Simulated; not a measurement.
The gradient vanishes at this geometry of SnCl2.

```xyz
3

Sn    -0.0055    -0.0030     0.7936
Cl     1.3556     1.5642    -0.3815
Cl    -1.3501    -1.5612    -0.4121
```
Charge 0, spin multiplicity 3.

Q: Is this stationary point a minimum or a saddle point for B3LYP (VWN5)/def2-TZVP with def2 ECPs, unrestricted? Give the evidence from the Hessian.

A: Minimum. Harmonic wavenumbers (cm⁻¹): 75, 297, 327. At this level the state lies 2.85 eV above the end found at multiplicity 1. At this point <S²> = 2.00. Spin–orbit coupling is left out, which matters for heavy atoms.
